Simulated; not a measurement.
Reactions of `OC#CC[SiH3]`.

Calculated with an electronic-structure code (gas phase, PBE0-D4/def2-TZVP geometries, no zero-point term in ΔE). CBS: MP2 limit from def2 TZ/QZ plus the TZ coupled-cluster correction, frozen cores. This one scheme is used for every species, atoms too. Functionals use def2-TZVPP. No spin–orbit coupling; open shells (•) take unrestricted orbitals. Spin–orbit coupling would lower the free atoms: a little for C, O, Si. One conformer a species, not always the lowest.

| reaction | CCSD/CBS(def2) (kcal/mol) | PBE-D4 (kcal/mol) |
| --- | --- | --- |
| `OC#CC[SiH3]` → `O=C1CC[SiH2]1` | -30.1 | -34.8 |
| `OC#CC[SiH3]` → 3 C• + 6 H• + O• + Si• | 988.8 | 1031.1 |
| `OC#CC[SiH3]` → `C#C[SiH2]CO` | -13.5 | -8.5 |
| `OC#CC[SiH3]` → `CC1[SiH2]C1=O` | -4.6 | -14.2 |
| `OC#CC[SiH3]` + `CNC` → `CN(C)C#CO` + `C[SiH3]` | 5.9 | 3.3 |
| `OC#CC[SiH3]` + `C=CS` → `C=CSC#CO` + `C[SiH3]` | 1.3 | -2.1 |
| `OC#CC[SiH3]` → `[CH2]` (triplet) + `OC#C[SiH3]` | 93.3 | 98.6 |

**Question.** Give the CCSD(T)/CBS values in the same order. (An estimate is asked.)

**Answer.** The calculation gave: -31.0, 1005.4, -13.8, -6.5, 5.7, 0.5, 95.8 kcal/mol.

Largest T1 diagnostic: 0.016, for `CC1[SiH2]C1=O`.

Wall-clock times of runs on species here (3 to 13 atoms): PBE-D4/def2-TZVPP single point (11 runs), 0.5 to 3.8 s each; PBE0-D4/def2-TZVP vibrational analysis (8 runs), 1.9 s to 2.9 min each. They ran on 2 to 4 threads of various AMD EPYC, Arm Neoverse and Intel Xeon processors (where recorded). Some hosts were shared, and the program was a development build.
